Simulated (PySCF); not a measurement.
Geometry:
```
atom   x (Å)   y (Å)   z (Å)
  W1  -0.041  -0.049  -0.044
  C2  -0.043  -0.040   1.982
  S3  -0.018   0.001   3.528
  C4   0.003  -0.011  -2.157
  O5   0.051   0.033  -3.295
  C6   1.984  -0.028  -0.004
  S7   3.529   0.021   0.061
  C8  -2.155  -0.024  -0.039
  O9  -3.294   0.012  -0.014
 C10  -0.024   1.976  -0.015
 S11   0.020   3.522   0.042
 C12  -0.011  -2.163  -0.028
 O13   0.029  -3.302   0.005
```

PySCF calculation with GIAO B3LYP/pcSseg-1 (def2-TZVP on W) shieldings and coordinates at the PBE0-D3(BJ)/def2-SVP level; one averaged value for each set of equivalent atoms, gas phase, scalar relativity only through the core potential, one computed conformer.

Scale: 13C vs TMS; 33S against CS2; 17O vs H2O (reference shieldings calculated alike).

```csv
atoms,nucleus,count,δ (ppm)
S3/S7/S11,33S,3,?
C4/C8/C12,13C,3,?
O5/O9/O13,17O,3,425.9
C2/C6/C10,13C,3,337.6
```

Estimate the values marked ?.

## Answers


- C4/C8/C12: 212.0 ppm, carbon bonded to O, W
- S3/S7/S11: 356 ppm, sulfur bonded to C

W is described by an effective core potential, so it has no shielding of its own here; spin–orbit effects on the atoms bonded to it, which can be large, are absent, and the values of these neighbours are rough. Shifts are as computed, not scaled to solution data. Of 1211 compounds with measured shifts, 218 miss one by over three times the rms of a fit or turn the order of signals round; such compounds aren't used in these exercises. Unscaled 17O shifts of doubly bonded oxygen tend to come out too high, by tens of ppm or more. Experimental scales use liquid or dissolved standards, which lie at an offset from isolated H2O (liquid H2O: subtract about 36 ppm).

Run time: the B3LYP/pcSseg-1 W:def2-TZVP NMR shielding run behind this (13 atoms in its input) took 54 s of wall time on one thread of Intel Xeon 6975P-C, with a peak memory of 1.6 GiB. The host was shared with other jobs, which can slow a run.
